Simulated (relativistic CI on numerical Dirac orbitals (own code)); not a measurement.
Radial Dirac CI calculation of Md III.

Command:

```sh
python run_levels.py task.json out
```

Input:

```
atom Md  Z=101  charge=2  electrons=99
nucleus A=258  rms_radius_fm=5.8921
hamiltonian dirac-coulomb  breit=on  qed=on  c_scale=1
orbitals kli  potential=per-configuration
slater_scale 1
correlation none
mixing on
grid step=0.0125 r_max=107.9
scf mixing=0.4 start=green max_iterations=53 tolerance=2e-08 node_fill=5
configurations
  [Rn] 5f13
  [Rn] 5f12 7s
  [Rn] 5f12 6d
  [Rn] 5f12 7p
  [Rn] 5f11 7s2
end
```

Output:

```
SCF 1: [Rn] 5f13
 iter      energy (Ha)   residual   last orbital (Ha)
    1    -35728.666988   3.80e+00     -3.39175
    2    -35789.217098   1.32e+00     -1.77443
    3    -35790.017230   5.59e-01     -1.55164
    4    -35791.132804   2.98e-01     -1.54701
    5    -35790.772067   1.36e-01     -1.50266
    6    -35790.352036   3.14e-02     -1.45575
    7    -35790.345891   3.28e-02     -1.45811
    8    -35790.467677   6.49e-03     -1.47139
    9    -35790.446043   1.03e-03     -1.46844
   10    -35790.449078   1.63e-05     -1.46876
   11    -35790.449225   3.66e-05     -1.46878
   12    -35790.449130   9.58e-07     -1.46877
   13    -35790.449129   4.72e-07     -1.46877
   14    -35790.449128   6.11e-08     -1.46877
   15    -35790.449128   3.14e-09     -1.46877
SCF 2: [Rn] 5f12 7s
 iter      energy (Ha)   residual   last orbital (Ha)
    1    -35732.876619   3.69e+00     -1.29462
    2    -35789.195869   1.34e+00     -0.82382
    3    -35789.851062   5.38e-01     -0.71607
    4    -35791.021404   3.01e-01     -0.67721
    5    -35790.539476   1.13e-01     -0.66165
    6    -35790.303367   1.04e-02     -0.64735
    7    -35790.282138   1.63e-02     -0.64623
    8    -35790.348239   8.27e-03     -0.64730
    9    -35790.330619   1.20e-03     -0.64655
   10    -35790.327568   4.80e-05     -0.64644
   11    -35790.327463   1.03e-06     -0.64643
   12    -35790.327460   2.46e-06     -0.64643
   13    -35790.327466   3.49e-08     -0.64643
      ... 31 steps not shown
SCF 5: [Rn] 5f11 7s2
 iter      energy (Ha)   residual   last orbital (Ha)
    1    -35736.546986   3.55e+00     -1.29462
    2    -35788.893233   1.35e+00     -0.84933
    3    -35789.565750   5.22e-01     -0.74917
    4    -35790.590757   2.48e-01     -0.72437
    5    -35790.178064   9.60e-02     -0.71241
    6    -35789.916844   2.64e-02     -0.70067
    7    -35789.959314   8.96e-03     -0.70216
    8    -35789.996644   4.79e-03     -0.70302
    9    -35789.984909   1.70e-04     -0.70251
   10    -35789.984796   1.33e-04     -0.70251
   11    -35789.984508   1.31e-05     -0.70249
   12    -35789.984478   9.89e-08     -0.70249
   13    -35789.984477   2.05e-08     -0.70249
   14    -35789.984477   7.00e-09     -0.70249
orbital energies (Ha): 5p3/2 -10.1483  5d3/2 -5.9037  5d5/2 -5.3776  6s -2.8745  6p1/2 -2.0126  6p3/2 -1.4688  5f5/2 -0.8240  5f7/2 -0.7562
configuration averages (Ha): Dirac-Coulomb, Breit, QED
  5f13                        -35790.449128   52.725265   38.030125
  5f12 7s                     -35790.327466   52.728919   38.031882
  5f12 6d                     -35790.253264   52.728347   38.030907
  5f12 7p                     -35790.118075   52.728633   38.031077
  5f11 7s2                    -35789.984477   52.732984   38.033940
levels: no., configuration, term, J, E (cm-1), weight
   1 5f13                   2F*  7/2              0.0  1.00
   2 5f12 7s                4H   13/2          9974.0  0.94
   3 5f12 7s                2H   11/2         11311.9  0.64
   4 5f12 7s                4F   9/2          13412.0  0.49
   5 5f12 7s                2F   7/2          14899.5  0.41
   6 5f12 6d                4F   9/2          16864.3  0.56
   7 5f12 6d                2K   15/2         20054.4  0.53
   8 5f12 6d                4G   11/2         21044.1  0.63
   9 5f12 6d                4F   7/2          22116.4  0.32
  10 5f13                   2F*  5/2          22595.8  1.00
  11 5f12 6d                2D   5/2          23239.3  0.22
  12 5f12 6d                4H   13/2         24174.5  0.33
  13 5f12 6d                2H   9/2          25291.3  0.24
  14 5f12 6d                4K   17/2         25305.6  0.96
lowest total energy -35699.738545 Ha
end: converged
```

Against the reference input this run has: node fill of the KLI weights 5. The reference run ends at -35700.952616 Ha with Breit and QED terms. The iteration limit was 53 against 150. This setting is bad on purpose; its numbers may not be properties of the ion.

With so few configurations and no correlation, terms lie too far apart (by 10 to 50 % or more near neutrality), their order can be wrong, and levels of other configurations are missing. Levels that differ in their count of f electrons can be misplaced by tens of thousands of cm⁻¹.
